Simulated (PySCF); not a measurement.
## C2H8Al2As2

The system: C2H8Al2As2, a small molecule; neutral, singlet. The structure, one conformer, was relaxed in the gas phase by PBE0-D3(BJ)/def2-SVP. No frequency run checks that it is a minimum.

SMILES: C#[C][AlH-]1[AsH2+][AlH2-][AsH2+]1

```
atom   x (Å)   y (Å)   z (Å)
 As1   0.142  -1.540   0.984
 Al2   1.570  -1.500  -1.120
 As3  -0.002   0.384  -1.792
 Al4  -1.426   0.335   0.307
  C5  -0.956   1.879   1.351
  C6  -0.626   2.850   2.015
  H7   0.868  -1.290   2.278
  H8  -0.505  -2.862   1.301
  H9   1.245  -2.787  -1.996
 H10   3.022  -0.935  -0.803
 H11   0.643   1.717  -2.056
 H12  -0.732   0.188  -3.094
 H13  -2.907  -0.161   0.040
 H14  -0.342   3.708   2.599
```

Shieldings: GIAO PBE0/pcSseg-1. Shifts are against computed references at the same level: C TMS (σ 184.4 ppm), H TMS (σ 31.27 ppm). Core levels by delta-SCF with SCAN, pcX-2 on the ionised atom and pcseg-1 elsewhere, spin-free X2C (2p3/2 is the spin-free 2p value less a third of a first-order spin-orbit splitting); from the vacuum level, for chosen atoms.

Task: Give the shieldings and core levels atom by atom.

Result: 
```
  atoms         bonded to  σ (ppm)  δ (ppm)  core level (eV)
As1 As3        2 Al + 2 H   1795.2        -                -
    Al2        2 As + 2 H    428.0        -      2p3/2 79.74
    Al4  2 As + 1 C + 1 H    437.4        -      2p3/2 79.91
     C5        1 Al + 1 C     89.5     94.9                -
     C6         1 C + 1 H     73.5    110.9                -
 H7 H11              1 As    27.96     3.31                -
 H8 H12              1 As    28.01     3.26                -
     H9              1 Al    26.51     4.75                -
    H10              1 Al    26.46     4.81                -
    H13              1 Al    26.50     4.77                -
    H14               1 C    28.81     2.45                -
```

Values are those of this one static structure; atoms that internal rotation interchanges would show their mean in an NMR spectrum.

Core levels of C5, C6 are left out, their hole states being strongly spin-contaminated.

Task: By CAM-B3LYP/def2-SVPD (TDDFT singlets, Tamm-Dancoff triplets, ionisation by delta-SCF), where does absorption start, and what does vertical ionisation take?

Result: The first singlet with intensity lies at 5.16 eV (f 0.001); what lies below it is dark. The lowest singlet lies at 5.10 eV (f 0.000), the strongest of the first 6 at 5.86 eV (f 0.021), the lowest triplet at 4.70 eV; vertical ionisation takes 9.20 eV.

Shieldings and excitations lack spin-orbit coupling, which matters at and next to atoms heavier than Zn.

Time and hardware: 3 timed runs behind this (inputs of 14 atoms) took 26 s to 3.5 min of wall time each, on one thread of Intel Xeon 6975P-C. Among them: PBE0/pcSseg-1 NMR shielding, 26 s; TDDFT CAM-B3LYP/def2-SVPD, 3.5 min. Each time covers all that its run computed. The hosts were shared, so the times are rough.
